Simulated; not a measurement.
Nudged elastic band run: Cl2F3H3OW

input.yaml

```yaml
crystal:
  periodic: [false, false, false]
  atoms:
    - { symbol: W, position_ang: [0.315639, 0.076672, -0.563834] }
    - { symbol: H, position_ang: [0.992807, 1.515903, -0.030611] }
    - { symbol: F, position_ang: [2.157987, -0.168648, -0.571076] }
    - { symbol: F, position_ang: [0.14992, 0.985717, -2.159985] }
    - { symbol: Cl, position_ang: [-1.735598, 1.094731, -0.122591] }
    - { symbol: O, position_ang: [0.115139, -0.694044, 1.047418] }
    - { symbol: H, position_ang: [-0.333927, -0.884149, 1.866658] }
    - { symbol: F, position_ang: [0.357495, -1.459209, -1.630397] }
    - { symbol: Cl, position_ang: [-2.142395, -0.652573, 3.473951] }
    - { symbol: H, position_ang: [-2.726865, 0.1833, 2.706867] }
basis:
  gaussian: { orbitals: def2-SVP }
hamiltonian:
  xc: hf
neb:
  order_check: false
  images: 7
  f_tol: 0.03
  max_iterations: 60
  final_atoms:
    - { symbol: W, position_ang: [0.25629033, -0.25861367, -0.734088] }
    - { symbol: H, position_ang: [-0.54366492, 0.51781094, 3.4598062] }
    - { symbol: F, position_ang: [2.10518535, -0.62925665, -1.03461106] }
    - { symbol: F, position_ang: [0.25509413, 1.49161314, -1.33675452] }
    - { symbol: Cl, position_ang: [-3.4360775, 0.36049732, -1.759055] }
    - { symbol: O, position_ang: [0.62495957, -0.19218237, 1.13445177] }
    - { symbol: H, position_ang: [1.53871115, -0.34652441, 1.35011502] }
    - { symbol: F, position_ang: [-0.39886627, -1.95417814, -1.08366858] }
    - { symbol: Cl, position_ang: [-2.34007559, 0.27524868, -0.05455157] }
    - { symbol: H, position_ang: [-0.91135427, 0.73328515, 4.07475573] }
  initial_path:
    images:
      - { positions_ang: [[0.315639, 0.076672, -0.563834], [0.992807, 1.515903, -0.030611], [2.157987, -0.168648, -0.571076], [0.14992, 0.985717, -2.159985], [-1.735598, 1.094731, -0.122591], [0.115139, -0.694044, 1.047418], [-0.333927, -0.884149, 1.866658], [0.357495, -1.459209, -1.630397], [-2.142395, -0.652573, 3.473951], [-2.726865, 0.1833, 2.706867]] }
      - { positions_ang: [[0.2246676, 0.01947091, -0.42352594], [0.76970386, 1.38901987, 0.40330165], [2.03756643, -0.04590347, -0.54709615], [-0.06370534, 1.06540396, -1.85383026], [-1.87074362, 0.6297766, 0.06002875], [0.24635875, -0.94043076, 1.02944856], [0.04404824, -1.00263729, 1.84190169], [0.22284874, -1.39173093, -1.60498642], [-2.19999551, -0.19986657, 2.68981192], [-2.26054716, 0.47459768, 2.4213462]] }
      - { positions_ang: [[0.13369621, -0.03773018, -0.28321788], [0.54660073, 1.26213674, 0.8372143], [1.91714587, 0.07684107, -0.5231163], [-0.27733068, 1.14509093, -1.54767553], [-2.00588923, 0.1648222, 0.24264849], [0.37757849, -1.18681753, 1.01147913], [0.42202349, -1.12112558, 1.81714537], [0.08820248, -1.32425286, -1.57957584], [-2.25759603, 0.25283986, 1.90567285], [-1.79422932, 0.76589535, 2.13582541]] }
      - { positions_ang: [[0.04272481, -0.09493127, -0.14290982], [0.32349759, 1.1352536, 1.27112695], [1.7967253, 0.1995856, -0.49913644], [-0.49095603, 1.22477789, -1.24152079], [-2.14103485, -0.3001322, 0.42526824], [0.50879824, -1.43320429, 0.99350969], [0.79999873, -1.23961387, 1.79238906], [-0.04644378, -1.25677479, -1.55416526], [-2.31519654, 0.70554629, 1.12153377], [-1.32791148, 1.05719303, 1.85030461]] }
      - { positions_ang: [[-0.04824659, -0.15213235, -0.00260177], [0.10039445, 1.00837047, 1.7050396], [1.67630474, 0.32233014, -0.47515659], [-0.70458137, 1.30446486, -0.93536606], [-2.27618047, -0.7650866, 0.60788799], [0.64001799, -1.67959105, 0.97554025], [1.17797398, -1.35810216, 1.76763274], [-0.18109003, -1.18929672, -1.52875468], [-2.37279706, 1.15825272, 0.3373947], [-0.86159364, 1.3484907, 1.56478382]] }
      - { positions_ang: [[0.02788764, -0.17875268, -0.18547332], [-0.06062039, 0.88573059, 2.14373125], [1.78352489, 0.08443344, -0.61502021], [-0.46466249, 1.35125193, -1.03571317], [-2.56615472, -0.48369062, 0.01615224], [0.63625338, -1.30773888, 1.01526813], [1.26815827, -1.10520772, 1.66325331], [-0.23553409, -1.38051707, -1.41748315], [-2.36461669, 0.93750171, 0.23940813], [-0.87403379, 1.19468931, 2.1922768]] }
      - { positions_ang: [[0.10402187, -0.20537301, -0.36834488], [-0.22163523, 0.76309071, 2.5824229], [1.89074505, -0.15346326, -0.75488383], [-0.22474362, 1.398039, -1.13606029], [-2.85612898, -0.20229464, -0.57558351], [0.63248878, -0.93588671, 1.05499601], [1.35834256, -0.85231329, 1.55887388], [-0.28997815, -1.57173743, -1.30621163], [-2.35643632, 0.7167507, 0.14142157], [-0.88647395, 1.04088793, 2.81976978]] }
      - { positions_ang: [[0.1801561, -0.23199334, -0.55121644], [-0.38265008, 0.64045082, 3.02111455], [1.9979652, -0.39135995, -0.89474744], [0.01517526, 1.44482607, -1.2364074], [-3.14610324, 0.07910134, -1.16731926], [0.62872417, -0.56403454, 1.09472389], [1.44852686, -0.59941885, 1.45449445], [-0.34442221, -1.76295778, -1.1949401], [-2.34825595, 0.49599969, 0.043435], [-0.89891411, 0.88708654, 3.44726275]] }
      - { positions_ang: [[0.25629033, -0.25861367, -0.734088], [-0.54366492, 0.51781094, 3.4598062], [2.10518535, -0.62925665, -1.03461106], [0.25509413, 1.49161314, -1.33675452], [-3.4360775, 0.36049732, -1.759055], [0.62495957, -0.19218237, 1.13445177], [1.53871115, -0.34652441, 1.35011502], [-0.39886627, -1.95417814, -1.08366858], [-2.34007559, 0.27524868, -0.05455157], [-0.91135427, 0.73328515, 4.07475573]] }
```

Launched with:

```bash
$ dft run input.yaml --threads 4 --pin off --max-ram 5120MiB --backend cpu --events-out ev --progress --plain --runs-dir out
```

Output, in part (warnings, iteration lines):

```
NEB end point (image 0): max|allowed force component| = 1.942e-2 eV/Å (the criterion of neb.relax_end_points is 1.000e-2)
NEB end point (image 8): max|allowed force component| = 2.795e-2 eV/Å (the criterion of neb.relax_end_points is 1.000e-2)
NEB iter   1: max|band force component| = 1.088e2 eV/Å  barrier→ = 38.8852 eV  barrier← = 36.4899 eV  Δτ_max = 0.2000 Å  (1438 SCF iters)
NEB iter   2: max|band force component| = 3.553e1 eV/Å  barrier→ = 14.2137 eV  barrier← = 11.8183 eV  Δτ_max = 0.2000 Å  (516 SCF iters)
NEB iter   3: max|band force component| = 1.955e1 eV/Å  barrier→ = 10.7810 eV  barrier← = 8.3856 eV  Δτ_max = 0.2000 Å  (502 SCF iters)
NEB iter   4: max|band force component| = 8.237e0 eV/Å  barrier→ = 8.1623 eV  barrier← = 5.7670 eV  Δτ_max = 0.2000 Å  (506 SCF iters)
NEB iter   5: max|band force component| = 4.012e0 eV/Å  barrier→ = 6.8857 eV  barrier← = 4.4904 eV  Δτ_max = 0.2000 Å  (508 SCF iters)
NEB iter   6: max|band force component| = 4.321e0 eV/Å  barrier→ = 5.9771 eV  barrier← = 3.5818 eV  Δτ_max = 0.2000 Å  (501 SCF iters)
NEB iter   7: max|band force component| = 4.936e0 eV/Å  barrier→ = 5.1898 eV  barrier← = 2.7944 eV  Δτ_max = 0.1009 Å  (504 SCF iters)
NEB iter   8: max|band force component| = 3.698e0 eV/Å  barrier→ = 4.8284 eV  barrier← = 2.4330 eV  Δτ_max = 0.1009 Å  (491 SCF iters)
NEB iter   9: max|band force component| = 3.041e0 eV/Å  barrier→ = 4.3684 eV  barrier← = 1.9730 eV  Δτ_max = 0.1013 Å  (468 SCF iters)
NEB iter  10: max|band force component| = 2.459e0 eV/Å  barrier→ = 3.9484 eV  barrier← = 1.5530 eV  Δτ_max = 0.1021 Å  (482 SCF iters)
NEB iter  11: max|band force component| = 1.704e0 eV/Å  barrier→ = 3.4852 eV  barrier← = 1.0899 eV  Δτ_max = 0.1998 Å  (483 SCF iters)
NEB iter  12: max|band force component| = 4.133e0 eV/Å  barrier→ = 3.0611 eV  barrier← = 0.6657 eV  Δτ_max = 0.1018 Å  (482 SCF iters)
NEB iter  13: max|band force component| = 2.249e0 eV/Å  barrier→ = 2.9751 eV  barrier← = 0.5798 eV  Δτ_max = 0.1017 Å  (496 SCF iters)
NEB iter  14: max|band force component| = 6.499e-1 eV/Å  barrier→ = 2.8129 eV  barrier← = 0.4175 eV  Δτ_max = 0.2000 Å  (458 SCF iters)
NEB iter  15: max|band force component| = 1.067e0 eV/Å  barrier→ = 2.8307 eV  barrier← = 0.4354 eV  Δτ_max = 0.1028 Å  (489 SCF iters)
NEB iter  16: max|band force component| = 9.596e-1 eV/Å  barrier→ = 2.6941 eV  barrier← = 0.2987 eV  Δτ_max = 0.1002 Å  (476 SCF iters)
NEB iter  17: max|band force component| = 5.566e-1 eV/Å  barrier→ = 2.6372 eV  barrier← = 0.2418 eV  Δτ_max = 0.1012 Å  (473 SCF iters)
NEB iter  18: max|band force component| = 8.271e-1 eV/Å  barrier→ = 2.6127 eV  barrier← = 0.2173 eV  Δτ_max = 0.0504 Å  (467 SCF iters)
NEB iter  19: max|band force component| = 2.723e-1 eV/Å  barrier→ = 2.5981 eV  barrier← = 0.2028 eV  CI = image 3  Δτ_max = 0.1000 Å  (489 SCF iters)
NEB iter  20: max|band force component| = 3.179e-1 eV/Å  barrier→ = 2.5822 eV  barrier← = 0.1868 eV  CI = image 3  Δτ_max = 0.0502 Å  (466 SCF iters)
NEB iter  21: max|band force component| = 2.097e-1 eV/Å  barrier→ = 2.5757 eV  barrier← = 0.1803 eV  CI = image 3  Δτ_max = 0.0501 Å  (482 SCF iters)
NEB iter  22: max|band force component| = 1.913e-1 eV/Å  barrier→ = 2.5716 eV  barrier← = 0.1762 eV  CI = image 3  Δτ_max = 0.0506 Å  (478 SCF iters)
NEB iter  23: max|band force component| = 5.751e-1 eV/Å  barrier→ = 2.5708 eV  barrier← = 0.1754 eV  CI = image 3  Δτ_max = 0.0251 Å  (467 SCF iters)
NEB iter  24: max|band force component| = 1.698e-1 eV/Å  barrier→ = 2.5725 eV  barrier← = 0.1771 eV  CI = image 3  Δτ_max = 0.0503 Å  (486 SCF iters)
NEB iter  25: max|band force component| = 1.851e-1 eV/Å  barrier→ = 2.5763 eV  barrier← = 0.1810 eV  CI = image 3  Δτ_max = 0.0502 Å  (478 SCF iters)
NEB iter  26: max|band force component| = 1.870e-1 eV/Å  barrier→ = 2.5810 eV  barrier← = 0.1856 eV  CI = image 3  Δτ_max = 0.0502 Å  (477 SCF iters)
NEB iter  27: max|band force component| = 1.983e-1 eV/Å  barrier→ = 2.5826 eV  barrier← = 0.1873 eV  CI = image 3  Δτ_max = 0.1006 Å  (476 SCF iters)
NEB iter  28: max|band force component| = 3.911e-1 eV/Å  barrier→ = 2.5859 eV  barrier← = 0.1905 eV  CI = image 3  Δτ_max = 0.0500 Å  (488 SCF iters)
NEB iter  29: max|band force component| = 2.449e-1 eV/Å  barrier→ = 2.5836 eV  barrier← = 0.1883 eV  CI = image 3  Δτ_max = 0.1002 Å  (463 SCF iters)
NEB iter  30: max|band force component| = 3.564e-1 eV/Å  barrier→ = 2.6236 eV  barrier← = 0.2282 eV  CI = image 4  Δτ_max = 0.1002 Å  (484 SCF iters)
NEB iter  31: max|band force component| = 2.906e-1 eV/Å  barrier→ = 2.5863 eV  barrier← = 0.1909 eV  CI = image 3  Δτ_max = 0.0995 Å  (460 SCF iters)
NEB iter  32: max|band force component| = 4.737e-1 eV/Å  barrier→ = 2.5761 eV  barrier← = 0.1807 eV  CI = image 3  Δτ_max = 0.0505 Å  (476 SCF iters)
NEB iter  33: max|band force component| = 2.302e-1 eV/Å  barrier→ = 2.5773 eV  barrier← = 0.1819 eV  CI = image 3  Δτ_max = 0.1006 Å  (477 SCF iters)
NEB iter  34: max|band force component| = 2.456e-1 eV/Å  barrier→ = 2.6013 eV  barrier← = 0.2060 eV  CI = image 4  Δτ_max = 0.1002 Å  (460 SCF iters)
NEB iter  35: max|band force component| = 1.861e-1 eV/Å  barrier→ = 2.5722 eV  barrier← = 0.1768 eV  CI = image 3  Δτ_max = 0.1005 Å  (494 SCF iters)
NEB iter  36: max|band force component| = 2.162e-1 eV/Å  barrier→ = 2.5792 eV  barrier← = 0.1839 eV  CI = image 3  Δτ_max = 0.1010 Å  (481 SCF iters)
NEB iter  37: max|band force component| = 1.976e-1 eV/Å  barrier→ = 2.5905 eV  barrier← = 0.1951 eV  CI = image 4  Δτ_max = 0.1016 Å  (464 SCF iters)
NEB iter  38: max|band force component| = 4.779e-1 eV/Å  barrier→ = 2.5747 eV  barrier← = 0.1794 eV  CI = image 3  Δτ_max = 0.0505 Å  (458 SCF iters)
NEB iter  39: max|band force component| = 2.066e-1 eV/Å  barrier→ = 2.5759 eV  barrier← = 0.1806 eV  CI = image 3  Δτ_max = 0.1015 Å  (477 SCF iters)
NEB iter  40: max|band force component| = 3.846e-1 eV/Å  barrier→ = 2.5767 eV  barrier← = 0.1814 eV  CI = image 3  Δτ_max = 0.0504 Å  (492 SCF iters)
NEB iter  41: max|band force component| = 1.950e-1 eV/Å  barrier→ = 2.5753 eV  barrier← = 0.1800 eV  CI = image 3  Δτ_max = 0.0996 Å  (464 SCF iters)
NEB iter  42: max|band force component| = 3.577e-1 eV/Å  barrier→ = 2.5713 eV  barrier← = 0.1759 eV  CI = image 3  Δτ_max = 0.0505 Å  (479 SCF iters)
NEB iter  43: max|band force component| = 1.659e-1 eV/Å  barrier→ = 2.5699 eV  barrier← = 0.1745 eV  CI = image 3  Δτ_max = 0.0507 Å  (490 SCF iters)
NEB iter  44: max|band force component| = 3.466e-1 eV/Å  barrier→ = 2.5682 eV  barrier← = 0.1729 eV  CI = image 3  Δτ_max = 0.0252 Å  (494 SCF iters)
NEB iter  45: max|band force component| = 1.393e-1 eV/Å  barrier→ = 2.5670 eV  barrier← = 0.1716 eV  CI = image 3  Δτ_max = 0.0499 Å  (484 SCF iters)
NEB iter  46: max|band force component| = 1.280e-1 eV/Å  barrier→ = 2.5642 eV  barrier← = 0.1689 eV  CI = image 3  Δτ_max = 0.1021 Å  (480 SCF iters)
NEB iter  47: max|band force component| = 3.903e-1 eV/Å  barrier→ = 2.5690 eV  barrier← = 0.1736 eV  CI = image 3  Δτ_max = 0.0506 Å  (460 SCF iters)
NEB iter  48: max|band force component| = 1.047e-1 eV/Å  barrier→ = 2.5697 eV  barrier← = 0.1743 eV  CI = image 3  Δτ_max = 0.1015 Å  (472 SCF iters)
NEB iter  49: max|band force component| = 1.659e-1 eV/Å  barrier→ = 2.5735 eV  barrier← = 0.1782 eV  CI = image 3  Δτ_max = 0.0505 Å  (472 SCF iters)
NEB iter  50: max|band force component| = 1.634e-1 eV/Å  barrier→ = 2.5700 eV  barrier← = 0.1746 eV  CI = image 3  Δτ_max = 0.0508 Å  (465 SCF iters)
NEB iter  51: max|band force component| = 2.013e-1 eV/Å  barrier→ = 2.5649 eV  barrier← = 0.1695 eV  CI = image 3  Δτ_max = 0.0251 Å  (476 SCF iters)
NEB iter  52: max|band force component| = 1.808e-1 eV/Å  barrier→ = 2.5631 eV  barrier← = 0.1677 eV  CI = image 3  Δτ_max = 0.0252 Å  (485 SCF iters)
NEB iter  53: max|band force component| = 1.805e-1 eV/Å  barrier→ = 2.5615 eV  barrier← = 0.1662 eV  CI = image 3  Δτ_max = 0.0504 Å  (473 SCF iters)
NEB iter  54: max|band force component| = 1.807e-1 eV/Å  barrier→ = 2.5587 eV  barrier← = 0.1634 eV  CI = image 3  Δτ_max = 0.0502 Å  (488 SCF iters)
NEB iter  55: max|band force component| = 1.943e-1 eV/Å  barrier→ = 2.5594 eV  barrier← = 0.1640 eV  CI = image 3  Δτ_max = 0.0503 Å  (476 SCF iters)
NEB iter  56: max|band force component| = 2.756e-1 eV/Å  barrier→ = 2.5585 eV  barrier← = 0.1631 eV  CI = image 3  Δτ_max = 0.0502 Å  (466 SCF iters)
NEB iter  57: max|band force component| = 3.501e-1 eV/Å  barrier→ = 2.5550 eV  barrier← = 0.1596 eV  CI = image 3  Δτ_max = 0.1004 Å  (480 SCF iters)
NEB iter  58: max|band force component| = 5.361e-1 eV/Å  barrier→ = 2.5335 eV  barrier← = 0.1382 eV  CI = image 3  Δτ_max = 0.1000 Å  (457 SCF iters)
NEB iter  59: max|band force component| = 7.714e-1 eV/Å  barrier→ = 2.4850 eV  barrier← = 0.0896 eV  CI = image 3  Δτ_max = 0.1003 Å  (468 SCF iters)
NEB iter  60: max|band force component| = 7.043e-1 eV/Å  barrier→ = 2.4934 eV  barrier← = 0.0981 eV  CI = image 3  Δτ_max = 0.0998 Å  (478 SCF iters)
Error: NEB band did not converge after 60 iterations: max|band force component| = 7.04e-1 eV/Å (threshold 3.0e-2); raise `neb.max_iterations` in a new run, which can start from the last band evaluated (`neb.initial_path`, with `crystal.atoms` and `neb.final_atoms` set to its first and last images), …
```

It did not converge within its limit. The band didn't meet its force threshold, so its energies are provisional: the largest band force was still 0.70 eV/Å, and over the last iterations the top moved between 2.48 and 2.53 eV. Neighbouring images lie up to 3.0 Å apart, so the band is torn or far too coarse. Inner images lie below an end point, which means an intermediate or an end that isn't the lowest structure nearby. The orbitals stay closed-shell, which can raise the energy where a bond breaks towards radicals; this wasn't checked here.

Final band (atoms are numbered from 1 in the order of the input):

```csv
image,path coordinate (Å),energy (kcal/mol),W1–H2 (Å),W1–Cl5 (Å),Cl9–H10 (Å)
0,0.00,0.0,1.68,2.33,1.28
1,2.44,3.3,1.68,2.32,1.27
2,4.89,27.6,1.74,2.46,1.33
3,7.34,57.5,2.40,4.03,3.60
4,10.34,56.8,1.97,3.23,4.74
5,13.33,39.9,3.84,4.64,4.26
6,16.33,40.0,4.41,4.26,3.55
7,19.33,55.8,4.30,3.89,4.34
8,22.32,55.2,4.34,3.88,4.39
```

The run took 13 min on 4 threads of Arm Neoverse V2, on a shared host, peak memory 0.46 GiB.
